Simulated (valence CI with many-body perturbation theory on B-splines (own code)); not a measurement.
**Rn¹³⁺: calculated level list**

Level of theory: configuration interaction combined with many-body perturbation theory (CI+MBPT): five valence electrons over a frozen Dirac-Fock core [Xe] 4f14, a basis of 7 s, 7 p, 8 d, 6 f, 4 g, 1 h functions for each j, with the one-electron correlation potential Σ1 (screened to all orders), the two-electron term Σ2, the three-electron term Σ3, Breit, model QED; selected single and double excitations, second order for the rest (own B-spline code, finite nucleus).

No measured spectrum was set against this ion. As an estimate, terms of the open shell hold to 2 to 4 % of their energy, and close levels can change places. Among the levels kept, up to 340 cm⁻¹ of a level comes from second order outside the variational space, and about a tenth of that is noise between levels of different J, which matters for small intervals. The list stops below the first excitations out of the core. Only levels of the ground parity were solved; by the run's estimate the other parity begins above the list, which can be wrong where configurations are misplaced.

Levels 1 to 38 of 38, with energies above the lowest level, (5d3/2^4 5d5/2) J=5/2. "Leading %" is the weight of the configuration and term that name the level; weights of strongly mixed levels are sums over their largest components and can fall short. In the jj column 3d3/2^4 stands for four electrons in 3d with j = 3/2. Lifetimes count E1, E2, E3, M1 and M2 decay at the calculated energies, and are blank where another channel may lead or the interval is too uncertain; long ones can be off by a factor of two.

```
No.  Configuration  Term     J  E (cm⁻¹)  Leading %              Leading jj  Lifetime
  1            5d5    6S   5/2         0         33    5d3/2^4 5d5/2 (76 %)          
  2            5d5    6S   5/2     29176         35  5d3/2^3 5d5/2^2 (66 %)   1.08 ms
  3            5d5    4G   7/2     46282         41  5d3/2^3 5d5/2^2 (96 %)   1.75 ms
  4            5d5    4D   3/2     47937         44  5d3/2^3 5d5/2^2 (95 %)    573 μs
  5            5d5    4G  11/2     50019         45  5d3/2^3 5d5/2^2 (94 %)          
  6            5d5    4G   9/2     54400         46  5d3/2^3 5d5/2^2 (88 %)    104 ms
  7            5d5    4D   5/2     56404         37  5d3/2^3 5d5/2^2 (76 %)   2.43 ms
  8            5d5    4P   1/2     59306         52  5d3/2^3 5d5/2^2 (78 %)   19.8 ms
  9            5d5    2F   7/2     65632         35  5d3/2^3 5d5/2^2 (89 %)   10.6 ms
 10            5d5    2D   5/2     75717         35  5d3/2^2 5d5/2^3 (67 %)    352 μs
 11            5d5    2D   3/2     81214         51  5d3/2^3 5d5/2^2 (67 %)   2.15 ms
 12            5d5    4D   7/2     83687         50  5d3/2^2 5d5/2^3 (93 %)    756 μs
 13            5d5    2I  11/2     86369         55  5d3/2^2 5d5/2^3 (95 %)   1.04 ms
 14            5d5    4G   9/2     89037         47  5d3/2^2 5d5/2^3 (88 %)   1.08 ms
 15            5d5    4D   1/2     90663         72  5d3/2^2 5d5/2^3 (93 %)    589 μs
 16            5d5    4P   3/2     94435         52  5d3/2^2 5d5/2^3 (92 %)    295 μs
 17            5d5    2I  13/2     94663         99  5d3/2^2 5d5/2^3 (99 %)   4.72 ms
 18            5d5    2F   5/2     96719         41  5d3/2^2 5d5/2^3 (90 %)    576 μs
 19            5d5    2H   9/2    105720         51  5d3/2^2 5d5/2^3 (99 %)    400 μs
 20            5d5    2G   7/2    107770         60  5d3/2^2 5d5/2^3 (98 %)   1.63 ms
 21            5d5    4F   5/2    109290         58  5d3/2^2 5d5/2^3 (93 %)    431 μs
 22            5d5    2D   3/2    113600         87  5d3/2^2 5d5/2^3 (68 %)   1.00 ms
 23            5d5    2S   1/2    118330         44  5d3/2^2 5d5/2^3 (64 %)    455 μs
 24            5d5    2F   7/2    118860         42  5d3/2^2 5d5/2^3 (87 %)    658 μs
 25            5d5    4P   5/2    128050         36    5d3/2 5d5/2^4 (85 %)    173 μs
 26            5d5    2G   9/2    129230         66  5d3/2^2 5d5/2^3 (85 %)   1.04 ms
 27            5d5    4F   7/2    139660         32    5d3/2 5d5/2^4 (96 %)    256 μs
 28            5d5    2H  11/2    144000         60    5d3/2 5d5/2^4 (97 %)    291 μs
 29            5d5    2D   3/2    144480         50    5d3/2 5d5/2^4 (83 %)    215 μs
 30            5d5    2D   5/2    149820         65  5d3/2^2 5d5/2^3 (54 %)    341 μs
 31            5d5    2P   3/2    151190         76  5d3/2^2 5d5/2^3 (83 %)    610 μs
 32            5d5    2G   9/2    154280         70    5d3/2 5d5/2^4 (83 %)    377 μs
 33            5d5    2D   5/2    159980         65    5d3/2 5d5/2^4 (50 %)    332 μs
 34            5d5    2G   7/2    163230         64    5d3/2 5d5/2^4 (90 %)    356 μs
 35            5d5    2P   1/2    176480         68    5d3/2 5d5/2^4 (77 %)    318 μs
 36            5d5    2D   3/2    196620         76    5d3/2 5d5/2^4 (88 %)    204 μs
 37            5d5    2D   5/2    200340         60          5d5/2^5 (75 %)    127 μs
 38         5d4 6s    4P   1/2    468300         42       5d3/2^4 6s (89 %)    828 ns
```

The ionisation energy to 5d4 3P_0 of the next ion comes out as 264.73 eV (NIST: 264 ± 3 eV (theoretical)). All 38 levels together are meant to be complete up to 478900 cm⁻¹.

The calculation behind this took 8.2 min (wall time) on one thread of Arm Neoverse V2. The host was shared with other jobs, which can slow a run.
